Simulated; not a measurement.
This triplet is an excited state, 2.52 eV above the relaxed singlet at the level frozen-core CCSD(T)/cc-pVTZ // B3LYP-D3(BJ)/def2-TZVP.

A geometry relaxed with B3LYP-D3(BJ)/def2-TZVP run with an electronic-structure code, charge 0, multiplicity 3:

```xyz
4

Cl     2.3109    -0.5190    -0.8513
C     -2.0248    -0.3745     0.1136
Ge     0.6629     0.8507    -0.4942
N     -0.9489     0.0427    -0.1291
```

Question: Write the SMILES of this molecule.

Answer: `[C-]#[N+][Ge][Cl]`
